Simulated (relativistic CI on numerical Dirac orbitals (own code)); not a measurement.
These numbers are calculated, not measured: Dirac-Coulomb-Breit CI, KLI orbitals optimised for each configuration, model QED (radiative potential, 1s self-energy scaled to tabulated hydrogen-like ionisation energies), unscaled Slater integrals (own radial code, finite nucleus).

Configurations in the expansion (outside the closed core [Ar] 3d10 4s2): 4p⁶4d¹⁰4f¹⁴, 4p⁶4d¹⁰4f¹³5s, 4p⁶4d¹⁰4f¹²5s², 4p⁶4d¹⁰4f¹³5p, 4p⁶4d¹⁰4f¹²5s5p, 4p⁶4d⁹4f¹⁴5s, 4p⁶4d¹⁰4f¹³5d, 4p⁶4d⁹4f¹³5s², 4p⁶4d¹⁰4f¹²5p², 4p⁶4d¹⁰4f¹²5s5d, 4p⁶4d¹⁰4f¹³5f, 4p⁶4d⁹4f¹³5s5p, 4p⁶4d¹⁰4f¹²5p5d, 4p⁶4d⁹4f¹⁴5p, 4p⁶4d¹⁰4f¹³6s, 4p⁶4d¹⁰4f¹³5g, 4p⁶4d⁸4f¹⁴5s², 4p⁶4d⁹4f¹³5p², 4p⁶4d⁹4f¹³5s5d, 4p⁶4d¹⁰4f¹²5d², 4p⁶4d¹⁰4f¹³6p, 4p⁵4d¹⁰4f¹³5s², 4p⁶4d⁹4f¹⁴5d, 4p⁵4d¹⁰4f¹⁴5s, 4p⁶4d⁸4f¹⁴5s5p, 4p⁶4d¹⁰4f¹³6d, 4p⁶4d⁹4f¹³5p5d, 4p⁵4d¹⁰4f¹³5s5p, 4p⁶4d⁹4f¹⁴5f, 4p⁶4d¹⁰4f¹³6f, 4p⁶4d⁸4f¹⁴5p², 4p⁶4d⁸4f¹⁴5s5d, 4p⁶4d¹⁰4f¹³7s, 4p⁶4d⁹4f¹³5d², 4p⁵4d¹⁰4f¹⁴5p, 4p⁶4d⁹4f¹⁴6s. Levels of other configurations are missing.

At this charge energies of transitions that change n are usually good to better than 1 %, and those within a shell (Δn = 0) to a few per cent.

Outline of the computed level scheme of Hs XLIX. Lowest level of each configuration: 4p⁶4d¹⁰4f¹⁴ ¹S0 at 0.000 eV; 4p⁶4d¹⁰4f¹³5s ³F°4 at 360.875 eV; 4p⁶4d¹⁰4f¹³5p ³D3 at 465.850 eV; 4p⁶4d¹⁰4f¹²5s² ³H6 at 733.491 eV; 4p⁶4d¹⁰4f¹²5s5p ⁵G°6 at 826.690 eV; 4p⁶4d¹⁰4f¹³5d ³P°2 at 842.923 eV.

Some strong electric-dipole decays among the lowest 45 levels: 4p⁶4d¹⁰4f¹³5d ³H°5 → 4p⁶4d¹⁰4f¹³5p ³G4 (3.9e+12 s⁻¹); 4p⁶4d¹⁰4f¹³5d ³P°2 → 4p⁶4d¹⁰4f¹³5p ³D3 (3.3e+12 s⁻¹); 4p⁶4d¹⁰4f¹³5d ³F°3 → 4p⁶4d¹⁰4f¹³5p ³D3 (3.0e+12 s⁻¹); 4p⁶4d¹⁰4f¹³5p ³G5 → 4p⁶4d¹⁰4f¹³5s ³F°4 (2.4e+12 s⁻¹); 4p⁶4d¹⁰4f¹³5p ³G4 → 4p⁶4d¹⁰4f¹³5s ³F°3 (2.4e+12 s⁻¹); 4p⁶4d¹⁰4f¹³5p ³D1 → 4p⁶4d¹⁰4f¹³5s ³F°2 (2.3e+12 s⁻¹); 4p⁶4d¹⁰4f¹³5p ¹D2 → 4p⁶4d¹⁰4f¹³5s ¹F°3 (2.2e+12 s⁻¹); 4p⁶4d¹⁰4f¹³5p ³F2 → 4p⁶4d¹⁰4f¹³5s ³F°2 (1.9e+12 s⁻¹).

LS names give the leading component of a level, which can be under half, so a name can repeat, a term be missing and a line seem to break the LS rules.

The calculation behind this took 6.5 s of wall time on one thread (processor not recorded).
